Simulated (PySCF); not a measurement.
A mixed set of molecules.

All values: PBE0/pcSseg-1 (PySCF) at GFN2-xTB geometries, gas phase, one conformer each.

(1) Rank by HOMO energy, highest first.
A. `C1C[SiH2]CCC1`
B. `C=CC/C(=C/F)C(F)(F)F`
C. `[C@H]1([C@@H](C[SiH2]1)C)C`

(2) Rank by the lowest IAO charge on any atom, lowest value first.
A. `C=CC/C(=C/F)C(F)(F)F`
B. `C=C(C)/C(F)=C/C(F)(F)F`
C. `C1CC[SiH2]CC1`

(3) Rank by the highest IAO charge on any atom, highest value first.
A. `C[C@H]1[SiH2]C[C@H]1C`
B. `C1CC[SiH2]CC1`
C. `C=C(C)/C(F)=C/C(F)(F)F`

## Answers

(1) C (-7.49 eV), A (-7.73 eV), B (-8.03 eV).

(2) C (-0.540 e), B (-0.428 e), A (-0.311 e).

(3) C (+0.809 e), B (+0.747 e), A (+0.717 e).

All values together:

| SMILES | formula | μ (D) | HOMO (eV) | LUMO (eV) | lowest IAO charge (e) | highest IAO charge (e) | lowest Hirshfeld charge (e) | highest Hirshfeld charge (e) |
| --- | --- | --- | --- | --- | --- | --- | --- | --- |
| C1CC[SiH2]CC1 | C5H12Si | 0.62 | -7.73 | 1.23 | -0.540 (C) | +0.747 (Si) | -0.161 (C) | +0.337 (Si) |
| C=C(C)/C(F)=C/C(F)(F)F | C6H6F4 | 4.12 | -7.61 | -1.76 | -0.428 (C) | +0.809 (C) | -0.115 (C) | +0.252 (C) |
| C=CC/C(=C/F)C(F)(F)F | C6H6F4 | 3.23 | -8.03 | -0.42 | -0.311 (C) | +0.805 (C) | -0.098 (F) | +0.257 (C) |
| C[C@@H]1C[SiH2][C@@H]1C | C5H12Si | 0.28 | -7.49 | 0.53 | -0.543 (C) | +0.717 (Si) | -0.167 (C) | +0.337 (Si) |

Conformers: `[CH2:1]1[CH2:2][CH2:3][SiH2:4][CH2:5][CH2:6]1` with C6–C1–C2–C3 69°, C1–C2–C3–Si4 -57°, C2–C3–Si4–C5 44°, C3–Si4–C5–C6 -44°; `[CH2:1]=[C:2]([CH3:3])/[C:4]([F:5])=[CH:6]/[C:7]([F:8])([F:9])[F:10]` with C1–C2–C4–F5 1°; `[CH2:1]=[CH:2][CH2:3]/[C:4](=[CH:5]/[F:6])[C:7]([F:8])([F:9])[F:10]` with C1–C2–C3–C4 -116°, C2–C3–C4–C5 10°; `[CH3:1][C@@H:2]1[CH2:3][SiH2:4][C@@H:5]1[CH3:6]` with C1–C2–C3–Si4 -142°, C2–C3–Si4–C5 13°, C3–Si4–C5–C6 105°, C1–C2–C5–Si4 140°.

Run times: 4 timed runs behind this (PBE0/pcSseg-1 NMR shielding; inputs of 16 to 18 atoms) needed 20 to 76 s of wall time each, on one thread of various Arm Neoverse and Intel Xeon processors (where recorded). Some hosts were shared, so the times are rough.
